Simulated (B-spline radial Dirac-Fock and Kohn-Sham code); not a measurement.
Electron momentum distribution of Fm⁶⁸⁺: Compton profiles

System: the Fm⁶⁸⁺ ion, [Ar] 3d10 4s2 4p2.

These are calculated numbers from a B-spline atomic structure program; the model is the impulse approximation on Dirac-Fock densities. pz is in atomic units of momentum; subshell profiles are per electron, for a selection of subshells; open shells are spread over both j values by their weights.

```tsv
pz	J total	J 1s1/2	J 2p3/2	J 3p3/2	J 4p3/2
0	0.9236	0.00647	0.0138	0.0329	0.0578
0.52	0.9213	0.00647	0.0138	0.0329	0.0578
0.73	0.9191	0.00647	0.0138	0.0329	0.0578
1	0.9152	0.00647	0.0138	0.0329	0.0578
1.4	0.9073	0.00646	0.0138	0.0329	0.0577
2	0.8912	0.00646	0.0138	0.0329	0.0573
2.7	0.8666	0.00646	0.0138	0.0328	0.0562
3.8	0.8188	0.00645	0.0138	0.0325	0.0524
5.3	0.7455	0.00643	0.0138	0.0317	0.0428
7.4	0.6492	0.00639	0.0137	0.0292	0.0254
10	0.5546	0.00633	0.0135	0.0240	0.0106
14	0.4328	0.00620	0.0130	0.0142	0.00647
20	0.2723	0.00594	0.0116	0.00439	0.00407
28	0.1465	0.00550	0.00868	0.00161	0.000775
38	0.07459	0.00485	0.00521	0.00148	0.000499
54	0.03043	0.00376	0.00194	0.000734	0.000290
```

J(0) = 0.9236. The 4s1/2 subshell gives the largest part, 18 %.

Mean momentum ⟨p⟩ by subshell (a.u.): 1s1/2 132, 2s1/2 46.9, 2p1/2 60.4, 2p3/2 45.8, 3s1/2 23.4, 3p1/2 27.7, 3p3/2 23.5, 3d3/2 28.0, 3d5/2 26.8, 4s1/2 14.5, 4p1/2 16.3, 4p3/2 14.7.
